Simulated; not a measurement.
Og I, configuration [Rn] 5f14 6d10 7s1.75 7p6 6f0.25 (fractional occupations, a model configuration). Calculated with a radial shooting solver on a logarithmic mesh with Libxc functionals: Dirac Kohn-Sham, LDA (Slater exchange, Perdew-Wang correlation), spin-unpolarised, spherical densities, finite nucleus; open shells fill j = l - 1/2 first; Fermi nuclear charge, rms radius 6.14 fm (estimated from 0.836 A^(1/3) + 0.57 fm).

Spin-orbit splittings of the eigenvalues, e(l+1/2) - e(l-1/2), with zeta = 2 splitting/(2l+1) and mean radii in bohr:

shell,occ.,splitting (eV),zeta (eV),<r> j=l-1/2,<r> j=l+1/2
2p,6,14760,9838,0.02739,0.04196
3p,6,3602,2401,0.08870,0.1147
3d,10,569.6,227.8,0.09741,0.1042
4p,6,1045,696.6,0.2025,0.2493
4d,10,157.7,63.09,0.2401,0.2520
4f,14,47.22,13.49,0.2307,0.2362
5p,6,312.4,208.2,0.4109,0.4999
5d,10,42.23,16.89,0.5221,0.5469
5f,14,9.813,2.804,0.6062,0.6204
6p,6,74.75,49.83,0.8445,1.055
6d,10,7.028,2.811,1.260,1.341
6f,0.25,3.073e-08,8.780e-09,39.58,39.58
7p,6,9.497,6.332,2.070,2.889
7d,0,0.001483,0.0005932,34.38,35.25
7f,0,6.605e-08,1.887e-08,54.02,54.02

The calculation behind this took 0.34 s on one thread (processor not recorded).
